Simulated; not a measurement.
The gradient vanishes at this geometry of CH2Si.

```xyz
4

C     -0.8775     0.1875    -0.0055
Si     0.6854    -0.1464     0.0043
H     -1.9311     0.4126    -0.0121
H      2.1232    -0.4535     0.0134
```
Charge 0, spin multiplicity 1.

**Question.** A frequency calculation with PBE-D3(BJ)/def2-TZVP, restricted follows. What does it show?

**Answer.** Saddle of order 2, 459i, 459i cm⁻¹. Vibrational wavenumbers (cm⁻¹): 459i, 459i, 618, 618, 1236, 2299, 3306. The lowest imaginary mode moves mainly H4, H3. Stepping along it and relaxing lowers the energy by 6.64 kcal/mol: the bonds are kept (that point against this one: C–Si 1.65 against 1.60 Å; sorted bond angles differing by up to 58°), and the point group is then Cs (minimum). The finite-difference Hessian keeps the D3 coordination weights fixed. Another start of this set ends 37.4 kcal/mol lower than the final point (bonds 2 C–H, 1 C–Si; C2v).
